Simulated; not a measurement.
The numbers below are computed, except where a source is named.
Am2+, configuration [Rn] 5f5 7s2 (not the ground configuration).

Level of theory: Dirac Kohn-Sham, LDA (Slater exchange, Perdew-Wang correlation), spin-unpolarised, spherical densities, point nucleus; open shells are shared between the two j in proportion to 2j + 1 (a radial shooting solver on a logarithmic mesh with Libxc functionals).

Energy parts (eV):
total: -830077.02
kinetic: 1038027.36
electron-nucleus: -2160535.20
Hartree: 305825.09
exchange-correlation: -13394.26

Orbitals (lengths in bohr, moments of r in powers of bohr; r(max) is where P^2 peaks):
| orbital | occ. | eigenvalue (eV) | r(max) |
|---|---|---|---|
| 1s1/2 | 2 | -125271.6 | 0.007645 |
| 2s1/2 | 2 | -23705.51 | 0.04618 |
| 2p1/2 | 2 | -22880.42 | 0.03266 |
| 2p3/2 | 4 | -18386.18 | 0.04200 |
| 3s1/2 | 2 | -6064.548 | 0.1306 |
| 3p1/2 | 2 | -5690.123 | 0.1207 |
| 3p3/2 | 4 | -4645.842 | 0.1392 |
| 3d3/2 | 4 | -4061.311 | 0.1067 |
| 3d5/2 | 6 | -3853.401 | 0.1115 |
| 4s1/2 | 2 | -1592.477 | 0.2901 |
| 4p1/2 | 2 | -1422.496 | 0.2858 |
| 4p3/2 | 4 | -1145.510 | 0.3214 |
| 4d3/2 | 4 | -877.4448 | 0.3085 |
| 4d5/2 | 6 | -827.0936 | 0.3186 |
| 4f5/2 | 6 | -473.9283 | 0.2685 |
| 4f7/2 | 8 | -460.4385 | 0.2729 |
| 5s1/2 | 2 | -378.9043 | 0.5970 |
| 5p1/2 | 2 | -311.1632 | 0.6122 |
| 5p3/2 | 4 | -242.3957 | 0.6849 |
| 5d3/2 | 4 | -143.4927 | 0.7333 |
| 5d5/2 | 6 | -133.1964 | 0.7567 |
| 6s1/2 | 2 | -74.5453 | 1.251 |
| 6p1/2 | 2 | -54.0454 | 1.354 |
| 6p3/2 | 4 | -41.9845 | 1.543 |
| 5f5/2 | 2.14286 | -27.7191 | 0.9309 |
| 5f7/2 | 2.85714 | -26.3553 | 0.9483 |
| 6d3/2 | 0 | -18.9039 | 2.000 |
| 7s1/2 | 2 | -18.3452 | 2.900 |
| 6d5/2 | 0 | -17.9033 | 2.084 |
| 7p1/2 | 0 | -13.6654 | 3.354 |
| 7p3/2 | 0 | -11.7863 | 3.791 |

The highest occupied level is 7s1/2 at -18.345 eV. The configuration is held as typed, so some empty levels lie below it. Summed over all electrons, <r^2> = 69.82 bohr^2, which gives a Langevin (diamagnetic) susceptibility term of -55.3 x 10^-6 cm^3/mol.

Run on one thread of a shared host, so times are rough (Arm Neoverse V2): 0.22 s of CPU time, 0.22 s wall, 15 iterations on 2626 mesh points.
